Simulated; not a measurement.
Ligand exchange: CHBr3 + Sn(CH3)F → CHBr2F + Sn(CH3)Br

Species: CHBr3 (bromoform) `BrC(Br)Br`, singlet; Sn(CH3)F, singlet; CHBr2F (dibromofluoromethane) `FC(Br)Br`, singlet; Sn(CH3)Br, singlet. The partners trade Br for F: C–Br and Sn–F bonds give way to C–F and Sn–Br.

Shapes, held fixed at every level: PBE0-D4/def2-TZVP. Programs: an electronic-structure code. The zero-point and thermal change to 298 K, harmonic and unscaled (PBE0-D4/def2-TZVP), is +3.5 kJ/mol.

```
              level                    kind  ΔH(298 K) (kJ/mol)  less CCSD(T)/def2-TZVPP
      HF/def2-TZVPP            Hartree–Fock               -68.2                    -30.5
BHLYP-D4/def2-TZVPP           global hybrid               -52.8                    -15.1
 wB97M-V/def2-TZVPP  range-separated hybrid               -43.5                     -5.8
  B2PLYP/def2-TZVPP           double hybrid               -40.1                     -2.4
     MP2/def2-TZVPP     perturbation theory               -28.9                     +8.8
   CCSD(T)/def2-SVP   coupled cluster or CI               -58.6                    -20.9
 CCSD(T)/def2-TZVPP   coupled cluster or CI               -37.7                      0.0
```

The highest level, CCSD(T)/def2-TZVPP, gives ΔH(298 K) = -37.7 kJ/mol; the levels span -68.2 to -28.9. The column of differences is taken from that level and isn't an error. No measured value is set beside it here. For atoms past krypton def2 sets carry core potentials with scalar relativity. Relativity is left out for Br unless named. Correlated rows may include outer-core shells of Br, Sn, which these sets cover unevenly.

Time and hardware: 24 timed runs behind this (inputs of 5 to 6 atoms) needed 1.5 s to 2.4 min of wall time each (median 6.3 s), on 2 to 4 threads of Arm Neoverse V1 (where recorded). Of these: BHLYP-D4/def2-TZVPP single point (4 runs), 1.5 to 4 s each; PBE0-D4/def2-TZVP vibrational analysis (4 runs), 45 s to 1.9 min each. This isn't a like-for-like benchmark. Some hosts were shared, and the program was a development build.
